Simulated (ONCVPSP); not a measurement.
**Transferability test, ONCV potential for Sr (Z = 38)**

* Element: Sr (Z = 38)
* Generator: ONCVPSP 4.0.1
* Type: optimised norm-conserving Vanderbilt (ONCV)
* Functional: LDA (Perdew-Wang 92)
* Relativity: scalar-relativistic
* Frozen core: [Ar] 3d10
* Valence charge: 10
* Reference configuration: 4s2 4p6 4d0.5 5s1.5
* Partial waves: 4s+5s: rc 1.80 bohr, ncon 3, nbas 6, qcut 7 1/bohr, 2 projectors; 4p: rc 2.55 bohr, ncon 4, nbas 8, qcut 6.5 1/bohr, 2 projectors, debl 2.7 Ha; 4d: rc 3.70 bohr, ncon 4, nbas 8, qcut 3.7 1/bohr, 2 projectors, debl 2 Ha
* Local potential: polynomial inside 1.55 bohr (lpopt 5, dvloc0 0 Ha)
* Core correction: none

Energies are relative to the spin-unpolarised reference configuration 4s2 4p6 4d0.5 5s1.5; without spin polarisation the order of configurations can differ from experiment. Not all tests gave a result: 1 of 4 tests not solved or not reliable.

```json
{"valence configuration": "4s2 4p6 4d0 5s2", "charge": "0", "ΔE all-electron (eV)": "-1.148", "error AE − PS (meV)": "+5.4"}
{"valence configuration": "4s2 4p6 4d0 5s1", "charge": "+1", "ΔE all-electron (eV)": "4.911", "error AE − PS (meV)": "+9.7"}
{"valence configuration": "4s2 4p6 4d1 5s1", "charge": "0", "ΔE all-electron (eV)": "1.190", "error AE − PS (meV)": "+2.2"}
```

Levels in the configuration 4s2 4p6 4d0 5s2:

| level | all-electron (eV) | pseudo (eV) |
| --- | --- | --- |
| 4s | -40.919 | -40.841 |
| 4p | -22.860 | -22.795 |
| 5s | -3.641 | -3.639 |

Time and hardware: the ONCVPSP run behind this needed 4 s of wall time on one thread (processor not recorded).
